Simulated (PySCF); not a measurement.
Level of theory: ωB97X-D3(BJ)/def2-TZVP in PySCF. All species are isolated molecules in the gas phase. 

Reference species (SMILES): `C#C[SiH3]` (neutral, multiplicity 1).

```
Item               Value
-------------  ---------
HOMO–LUMO gap   12.85 eV
HOMO           -10.78 eV
```

Changed species: `C1=C[SiH2]1`.

### Question
What does the change do to the HOMO–LUMO gap and HOMO?

### Answer
the HOMO–LUMO gap falls by 0.94 eV, to 11.91 eV; the HOMO rises by 0.86 eV, to -9.92 eV.
